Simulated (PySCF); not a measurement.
## How methods differ on the ionisation energy of No⁷¹⁺

No⁷¹⁺ [Ar] 3d10 4s2 4p1 (2P) → No⁷²⁺ [Ar] 3d10 4s2 (1S), as a difference of total energies. Calculation: PySCF 2.14, in an even-tempered Gaussian basis (17 s from 12 bohr⁻², ratio 2.5; 14 p from 16 bohr⁻², ratio 2.5; 7 d from 29 bohr⁻², ratio 2.5; 4 f from 75 bohr⁻², ratio 2.7; 4 g from 110 bohr⁻², ratio 2.7); the spin-free X2C one-electron Hamiltonian (Gaussian nucleus). Correlated levels: outer shells: [Ne] frozen; virtual orbitals above 40 to 60 times the deepest correlated orbital energy dropped. The calculations carry no spin-orbit coupling.

| method | ionisation energy (eV) |
| --- | --- |
| UHF | 5443.3 |
| LDA | 5446.9 |
| PBE | 5446.5 |
| PBE0 | 5446.0 |
| r2SCAN | 5445.6 |
| M06-L | 5443.9 |
| BHandHLYP | 5446.1 |
| MP2 (outer shells) | 5444.5 |
| SCS-MP2 (outer shells) | 5444.4 |

A first-order spin-orbit estimate (lowest level to lowest level, LS coupling) adds 316.1 eV.

Breit and QED terms and the two-electron picture change are absent.

First order in ζ underestimates the shift of j = l − 1/2 levels at high Z.

For comparison: 5850 ± 60 eV (theoretical estimate listed by NIST; NIST Atomic Spectra Database, ionization energies).
